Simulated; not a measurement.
Gas-phase electronic energies from the program, PBE0-D4/def2-TZVP geometries. CCSD(T)/CBS adds triple-zeta CCSD(T) − MP2 to the extrapolated MP2 energy (def2 sets, frozen cores). This one scheme is used for every species. DFT in def2-TZVPP. B3LYP here is the variant with VWN-RPA as its local correlation; programs differ in this. HSE06 is defined as in plane-wave codes. For Ti outer-core shells are correlated without core-valence functions, which leaves a few kJ/mol of doubt a bond. Scalar relativity is left out up to krypton. One conformer a species, not always the lowest.

Reaction (ligand exchange at a Ti–F bond): `[F][Ti]([Cl])([Cl])[Cl]` + CH₃SH → `C[S][Ti]([Cl])([Cl])[Cl]` + H–F

```csv
level,ΔE (kJ/mol),difference from CCSD(T)/CBS
revPBE-D4,57.6,11.4
BLYP-D4,63.9,17.7
r2SCAN-D4,68.1,21.9
B97M-V,71.9,25.7
B3LYP-D4,63.9,17.7
r2SCANh-D4,66.5,20.3
r2SCAN0-D4,64.8,18.6
HSE06-D4,58.8,12.6
BHLYP-D4,66.5,20.3
CAM-B3LYP-D4,78.6,32.4
ωB97X-V,80.5,34.3
ωB97M-V,72.7,26.5
B2PLYP,60.4,14.2
PBE-QIDH,51.7,5.5
PBE,71.2,25.0
revPBE,76.0,29.8
BLYP,84.6,38.4
r2SCAN,71.1,24.9
PBE0,69.2,23.0
B3LYP,81.2,35.0
r2SCANh,69.8,23.6
r2SCAN0,68.5,22.3
HSE06,68.3,22.1
BHLYP,83.4,37.2
CAM-B3LYP,89.3,43.1
LC-ωPBE,89.8,43.6
RPA@PBE/def2-TZVPP,60.4,14.2
HF/def2-SVP,92.8,46.6
CCSD/def2-SVP,78.7,32.5
CCSD(T)/def2-SVP,67.6,21.4
MP2/def2-TZVPP,32.1,-14.1
SCS-MP2/def2-TZVPP,48.3,2.1
CCSD/def2-TZVPP,68.8,22.6
CCSD(T)/def2-TZVPP,55.2,9.0
HF/def2-QZVPP,101.0,54.8
MP2/def2-QZVPP,27.6,-18.6
SCS-MP2/def2-QZVPP,44.3,-1.9
HF/CBS(def2),101.3,55.1
MP2/CBS(def2),23.1,-23.1
CCSD/CBS(def2),59.9,13.7
CCSD(T)/CBS,46.2,0
```

Question: What do rigid-rotor, harmonic-oscillator terms from PBE0-D4/def2-TZVP frequencies (298.15 K, 1 bar) make of the CCSD(T)/CBS value? (Best estimate.)

Answer: the program gave: ΔZPE = -0.4 kJ/mol, ΔH = +50.5 kJ/mol, ΔS = 3 J/(mol·K), ΔG = +49.6 kJ/mol. Modes under 50 cm⁻¹ make the entropy rough.

Largest T1 diagnostic among the species: 0.026, so the coupled-cluster value is less sure than usual.

In def2-TZVPP, CCSD(T) changes the Hartree–Fock value by −44.0 kJ/mol (the triples alone add −13.6 kJ/mol) and MP2 changes it by −67.1 kJ/mol. Leaving LDA and LC-ωPBE aside and taking each functional with its dispersion term where it has one, the values spread over 28.8 kJ/mol, from PBE-QIDH to ωB97X-V. LDA lies −10.0 kJ/mol from PBE without D4. The D4 term adds −17.3 kJ/mol with B3LYP and −9.8 kJ/mol with PBE0; it sums over pairs of atoms, weighted by their polarisabilities, and B3LYP, whose exchange is more repulsive, gets the larger term.

CCSD(T)/CBS has its own doubt, a few kJ/mol and more with outer-core shells, so smaller differences from it don't rank the levels.

Wall times of runs on species here (2 to 9 atoms): revPBE-D4/def2-TZVPP single point (4 runs), 0.15 to 2.9 s each; BHLYP-D4/def2-TZVPP single point (4 runs), 0.2 to 5 s each; r2SCAN-D4/def2-TZVPP single point (4 runs), 0.5 to 6.5 s each; r2SCAN0-D4/def2-TZVPP single point (4 runs), 0.45 to 7.5 s each; PBE0-D4/def2-TZVP relaxation (4 runs), 0.76 to 28 s each; CCSD(T)/def2-TZVPP single point (4 runs), 0.25 s to 5.7 min each. They ran on 2 to 8 threads of various Arm Neoverse and Intel Xeon processors (where recorded). Some hosts were shared, and the program was a development build.
